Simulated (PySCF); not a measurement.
Static polarisabilities and like-pair C6 coefficients by linear response at wB97X-D/def2-SVPD (PySCF, frozen core in the response, non-relativistic, gas phase), PBE0-D3(BJ)/def2-SVP geometries, one conformer each; atomic units unless stated.

```csv
label,species,α,C6
P,`FC(F)O[C@]12C[C@H]1C2`,61.4,1818
Q,`C=C1C[C@@H]1OC(F)F`,65.7,1941
R,`OB(O)C1=NSC=N1`,72.9,2201
S,`CC[C@@H](F)C(N)=O`,61.7,1787
T,`FC(F)/C=C/[C@@H]1CO1`,64.6,1889
U,`O=CN1CCC[SiH2]1`,81.8,2749
```

Problem. Estimate the unlike-pair coefficients by the rule C6(AB) = 2·C6(AA)·C6(BB) / [C6(AA)·αB/αA + C6(BB)·αA/αB], and compare with the geometric mean, for PQ, PS, QR, QS, RS, RT, SU and TU.

Solution. 
```tsv
pair	combination rule	geometric mean	ratio
PQ	1877	1879	0.999
PS	1802	1802	1.000
QR	2065	2067	0.999
QS	1862	1862	1.000
RS	1979	1983	0.998
RT	2037	2039	0.999
SU	2211	2216	0.998
TU	2276	2279	0.999
```

The rule is exact for one-pole polarisabilities and never exceeds the geometric mean; the two meet where both partners have the same effective excitation energy. These unlike-pair values are estimates, not computed integrals.

Cost: 6 timed runs behind this (TDDFT wB97X-D/def2-SVPD; inputs of 11 to 16 atoms) took 32 s to 2.6 min of wall time each (median 74 s), on one thread of Arm Neoverse V2 (where recorded). Some hosts were shared with other jobs.
